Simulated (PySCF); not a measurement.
BrFTe (SMILES F[Te]Br), singlet, at a GFN2-xTB geometry (core potentials on Te).

Here is a job for PySCF.
```python
from pyscf import gto, scf, dft

mol = gto.M(
    atom='''
Te    0.394685   -0.345978    0.727455
F     1.498550   -1.262291   -0.648293
Br   -0.971730    0.838613   -0.914086
''',
    basis='def2-svpd',
    ecp={'Te': 'def2-svpd'},
    charge=0,
    spin=0,
    verbose=4,
    max_memory=1800,
)

mf = dft.RKS(mol)
mf.xc = 'camb3lyp'
mf = mf.density_fit(auxbasis='def2-universal-jkfit')
mf.kernel()
```

What does this run give for the total energy, Mulliken (on the basis functions themselves) charges in atom order, HOMO energy?


| Property | Result |
|---|---|
| total energy | -2941.7440 Eh |
| Mulliken (on the basis functions themselves) charges in atom order | Te1 0.89, F2 -0.58, Br3 -0.31 |
| HOMO energy | -8.05 eV |
